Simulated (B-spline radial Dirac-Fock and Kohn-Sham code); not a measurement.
**Binding energies of Bh⁺**

System: bohrium as Bh⁺ in the configuration 1s2 2s2 2p6 3s2 3p6 3d10 4s2 4p6 4d10 4f14 5s2 5p6 5d10 5f14 6s2 6p6 6d4 7s2 (predicted ground configuration); nuclear rms radius 5.9733 fm (A = 270).

The run's input, task.json:

```json
{"items": [{
  "Z": 107,
  "q": 1,
  "cfg": [[1, 0, 2], [2, 0, 2], [2, 1, 6], [3, 0, 2], [3, 1, 6], [3, 2, 10], [4, 0, 2], [4, 1, 6], [4, 2, 10], [4, 3, 14], [5, 0, 2], [5, 1, 6], [5, 2, 10], [5, 3, 14], [6, 0, 2], [6, 1, 6], [6, 2, 4], [7, 0, 2]],
  "A": 270,
  "rrms": 5.9733,
  "do": ["binding"]
}]}
```

Run with: `python xray_run.py task.json out`

These are calculated numbers from a radial finite-basis atomic code; the model is Dirac-Fock ΔSCF + Breit + QED. No correlation. Energies are counted from the vacuum level.

All terms are in eV, carry their sign (relaxation lowers the binding energy) and add up to the binding energy; ⟨r⟩ is the mean radius of the orbital in the initial state.

```
subshell  −ε (Koopmans)  relaxation    Gaunt  retardation      QED  binding energy  ⟨r⟩ (bohr)
       K       170250.4     -124.67  -917.14        89.05  -444.94        168852.7       0.011
      L1        34064.1      -74.97  -122.69        10.28   -81.99         33794.7       0.044
      L2        33033.1      -82.38  -203.24        15.95   -13.97         32749.4       0.035
      L3        24636.2      -72.06  -115.51        30.21   -12.04         24466.8       0.047
      M1         9111.8      -44.43   -26.24         2.40   -18.83          9024.7       0.116
      M2         8630.8      -46.59   -42.33         2.56    -3.75          8540.7       0.108
      M3         6606.6      -40.92   -23.42         6.46    -3.50          6545.2       0.130
      M4         5870.7      -45.34   -18.28         1.93     1.11          5810.1       0.111
      M5         5507.5      -43.66   -12.98         2.09     0.29          5453.3       0.117
      N1         2588.8      -23.28    -6.64         0.62    -5.26          2554.3       0.249
      N2         2359.0      -23.70   -10.75         0.60    -0.92          2324.2       0.245
      N3         1787.5      -20.69    -5.30         1.66    -0.90          1762.2       0.285
      N4         1430.6      -21.33    -3.39         0.29     0.35          1406.5       0.277
      N5         1333.4      -20.53    -2.05         0.35     0.14          1311.3       0.289
      N6          864.4      -22.03    -0.35        -0.12     0.38           842.3       0.269
      N7          836.7      -21.60     0.27        -0.11     0.28           815.6       0.274
      O1          662.6      -11.12    -1.65         0.14    -1.46           648.5       0.501
      O2          561.6      -10.86    -2.64         0.12    -0.21           548.0       0.512
      O3          406.1       -9.03    -1.12         0.41    -0.20           396.2       0.593
      O4          257.3       -8.31    -0.50         0.04     0.12           248.6       0.637
      O5          234.1       -7.83    -0.20         0.05     0.06           226.2       0.664
      O6          60.25       -6.10     0.19        -0.05     0.09           54.37       0.815
      O7          55.94       -5.86     0.28        -0.05     0.07           50.38       0.837
      P1          122.9       -3.54    -0.30         0.02    -0.32           118.8       1.065
      P2          86.93       -3.20    -0.45         0.01    -0.03           83.26       1.153
      P3          56.63       -2.16    -0.13         0.06    -0.01           54.39       1.401
    P4,5          17.56       -1.00     0.01         0.00     0.02           16.60       2.078
      Q1          17.14       -0.38    -0.03         0.00    -0.04           16.69       2.776
```

For the deepest level, K (1s), the Breit terms make up -0.490 % of the binding energy, QED -0.264 % and orbital relaxation -0.074 %.

Spin-orbit splittings: 2p 8282.6 eV, 3p 1995.5 eV, 3d 356.9 eV, 4p 562.0 eV, 4d 95.16 eV, 4f 26.70 eV, 5p 151.8 eV, 5d 22.39 eV.

Going to the tabulated ground configuration of the next ion removes an electron from Q1 (7s), computed at 16.69 eV. NIST lists 17.5 ± 0.5 eV as the ionisation energy of this species (semi-empirical), +0.81 eV from the computed value. Where a p, d or f shell is open in either ion the computed value averages over both j values and all terms, while the table refers to the lowest levels; that difference holds spin-orbit splitting (largest in heavy or highly charged ions), term energies where several electrons share open shells, and correlation, and it can reach 10 % or more.
